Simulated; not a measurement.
Results of a calculation; reference values are marked as such.
Question: All-electron atom: the neptunium ion Np3+ in [Xe] 4f14 5d10 5f4 6s1.75 6p6 7p0.25 (fractional occupations, a model configuration). Level of theory: Dirac Kohn-Sham, PW91, spin-unpolarised, spherical densities, finite nucleus; open shells fill j = l - 1/2 first; Fermi nuclear charge, rms radius 5.7436 fm (a radial shooting solver on a logarithmic mesh with Libxc functionals).

Spin-orbit splittings of the eigenvalues, e(l+1/2) - e(l-1/2), with zeta = 2 splitting/(2l+1) and mean radii in bohr:

| shell | occ. | splitting (eV) | zeta (eV) | <r> j=l-1/2 | <r> j=l+1/2 |
|---|---|---|---|---|---|
| 2p | 6 | 4040 | 2693 | 0.04494 | 0.05530 |
| 3p | 6 | 933.3 | 622.2 | 0.1359 | 0.1545 |
| 3d | 10 | 188.3 | 75.32 | 0.1332 | 0.1387 |
| 4p | 6 | 244.7 | 163.1 | 0.3126 | 0.3493 |
| 4d | 10 | 44.87 | 17.95 | 0.3456 | 0.3566 |
| 4f | 14 | 11.80 | 3.372 | 0.3448 | 0.3502 |
| 5p | 6 | 58.69 | 39.13 | 0.6790 | 0.7582 |
| 5d | 10 | 8.734 | 3.494 | 0.8466 | 0.8746 |
| 5f | 4 | ? | ? | 1.326 | 1.358 |
| 6p | 6 | 9.993 | 6.662 | 1.587 | 1.800 |
| 6d | 0 | 0.8971 | 0.3588 | 2.439 | 2.525 |
| 7p | 0.25 | 1.816 | 1.211 | 3.724 | 4.109 |

Estimate the 5f splitting.

Answer: 1.014 eV (zeta = 0.2896 eV).

Time and hardware: the calculation behind this took 0.29 s (wall time) on one thread (processor not recorded).
